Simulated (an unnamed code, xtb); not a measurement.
One start, two levels: C2H5ClSi2 (intended: SMILES [SiH3][SiH2]C#CCl), torsions set: H6-Si1-Si2-C3 = 60 deg.

```xyz
10

Si     0.6245    -1.4620     0.7996
Si     0.5221     0.0497    -0.8402
C     -0.7359     1.2917    -0.4294
C     -1.5716     2.1153    -0.1551
Cl    -2.7698     3.2959     0.2388
H     -0.6856    -2.1137     0.9439
H      1.6412    -2.4714     0.4688
H      0.9843    -0.7941     2.0591
H      0.1608    -0.6168    -2.0999
H      1.8300     0.7054    -0.9852
```
Charge 0, spin multiplicity 1.

With GFN2-xTB in xtb 6.7.1 the first stationary point (minimum) lies 21.21 kJ/mol below the start; the intended bonds are there; point group Cs.

Task: What does PBE0/def2-TZVP, restricted in the unnamed code give from the same start?

Result: The same connectivity: the first stationary point (minimum) lies 24.57 kJ/mol below the start; the intended bonds are there; point group Cs.
Bond lengths (Å): Si1–Si2 2.343, Si1–H6 1.487, Si1–H7 1.488, Si1–H8 1.487, Si2–C3 1.820, Si2–H9 1.487, Si2–H10 1.487, C3–C4 1.210, C4–Cl5 1.623; angles (°): Si2–Si1–H6 110.1, Si2–Si1–H7 109.8, Si2–Si1–H8 110.1, H6–Si1–H7 108.9, H6–Si1–H8 109.1, H7–Si1–H8 108.9, Si1–Si2–C3 109.5, Si1–Si2–H9 110.5, Si1–Si2–H10 110.5, C3–Si2–H9 108.9, C3–Si2–H10 108.9, H9–Si2–H10 108.5, Si2–C3–C4 177.9, C3–C4–Cl5 179.7.  Bonds are judged by distance (1.2 times the sum of covalent radii, 1.32 for bridging hydrogen, 1.5 where pieces are held stiffly; atoms across a flat four-ring of two O, N, S or halogen bridges, and doubly bridged s-block atoms, are not joined).
